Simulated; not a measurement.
The same ligand exchange along the group Mg, Zn, Cd.

Gas-phase electronic energies from the program, PBE0-D4/def2-TZVP geometries. CCSD(T)/CBS is the MP2 limit (def2-TZVPP, def2-QZVPP) plus CCSD(T) − MP2 in def2-TZVPP, frozen cores. This one scheme is used for every species. DFT in def2-TZVPP. Elements past krypton have def2 core potentials. For Cd, Mg outer-core shells are correlated without core-valence functions, which leaves a few kJ/mol of doubt a bond. Scalar relativity is left out up to krypton. One conformer a species, not always the lowest.

| reaction | B2PLYP (kJ/mol) | RPA@PBE/def2-TZVPP (kJ/mol) | PBE-D4 (kJ/mol) |
| --- | --- | --- | --- |
| `[NH2][Mg][OH]` + H₂S → `[NH2][Mg][SH]` + H₂O | -13 | -15 | -22 |
| `[NH2][Zn][OH]` + H₂S → `[NH2][Zn][SH]` + H₂O | -53 | -46 | -58 |
| `[NH2][Cd][OH]` + H₂S → `[NH2][Cd][SH]` + H₂O | -81 | -73 | -82 |

Problem. Give the CCSD(T)/CBS values in the same order. (An estimate is asked.)

Solution. Computed: -18, -61, -88 kJ/mol.

Largest T1 diagnostic: 0.017, for `[NH2][Zn][OH]`.

Wall-clock times of runs on species here (3 to 6 atoms): PBE-D4/def2-TZVPP single point (8 runs), 0.2 to 2.1 s each; PBE0-D4/def2-TZVP vibrational analysis (8 runs), 0.8 to 65 s each. They ran on 2 to 4 threads of AMD EPYC 7R13 or Arm Neoverse V2 (where recorded). Some hosts were shared with other jobs. The program was a development build.
